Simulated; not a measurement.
Reactions of CH7FSiSn, SMILES `[CH3][SnH2][SiH2]F`.

Computed with an electronic-structure code on PBE0-D4/def2-TZVP structures; ΔE is electronic, products minus reactants. CBS: MP2 limit from def2 TZ/QZ plus the TZ coupled-cluster correction, frozen cores. This one scheme is used for every species. DFT in def2-TZVPP. B3LYP here is the variant with VWN-RPA as its local correlation; programs differ in this. def2 core potentials past Kr. For Se, Sn outer-core shells are correlated without core-valence functions, which leaves a few kJ/mol of doubt a bond. Scalar relativity is left out up to krypton. Each species was taken in one conformer, which may not be the lowest.

```tsv
reaction	B3LYP-D4 (kJ/mol)
`[CH3][SnH2][SiH2]F` + H₂O → `O[SiH2]F` + `[CH3][SnH3]`	-95
`[CH3][SnH2][SiH2]F` + `[AlH2][O]C=S` → `F[SiH2]C=S` + `[CH3][SnH2][O][AlH2]`	-33
`[CH3][SnH2][SiH2]F` + `C[SiH](C)C#N` → `C[SiH](C)[SiH2]F` + `[CH3][SnH2][C]#N`	45
`[CH3][SnH2][SiH2]F` + SiH₄ → `[CH3][SnH2][SiH3]` + `F[SiH3]`	-8
`[CH3][SnH2][SiH2]F` + H₂Se → `[CH3][SnH2][SeH]` + `F[SiH3]`	-65
`[CH3][SnH2][SiH2]F` + `OCO` → `OCO[SiH2]F` + `[CH3][SnH3]`	-90
`[CH3][SnH2][SiH2]F` + CH₃SH → `CSC` + `F[SiH2][SnH3]`	26
`[CH3][SnH2][SiH2]F` + `BC(=C)O` → `BC(=C)O[SiH2]F` + `[CH3][SnH3]`	-82
`[CH3][SnH2][SiH2]F` + `C=C(O)Cl` → `C=C(Cl)OC` + `F[SiH2][SnH3]`	60
`[CH3][SnH2][SiH2]F` + `N[SiH2]S` → `N[SiH2]S[SiH2]F` + `[CH3][SnH3]`	-59
```

Task: Give the CCSD(T)/CBS values in the same order. (Estimate.)

Result: Computed: -92, -54, 42, -11, -70, -88, 32, -82, 73, -59 kJ/mol.

Largest T1 diagnostic: 0.018, for `[AlH2][O]C=S`.

Wall-clock times of runs on species here (3 to 14 atoms): PBE0-D4/def2-TZVPP single point (26 runs), 0.2 to 15 s each; B3LYP-D4/def2-TZVPP single point (26 runs), 0.25 to 17 s each; CCSD(T)/def2-TZVPP single point (26 runs), 0.3 s to 24 min each; PBE0-D4/def2-TZVP vibrational analysis (19 runs), 0.8 s to 6.5 min each. They ran on 2 to 4 threads of various AMD EPYC, Arm Neoverse and Intel Xeon processors (where recorded). Some hosts were shared with other jobs. The program was a development build.
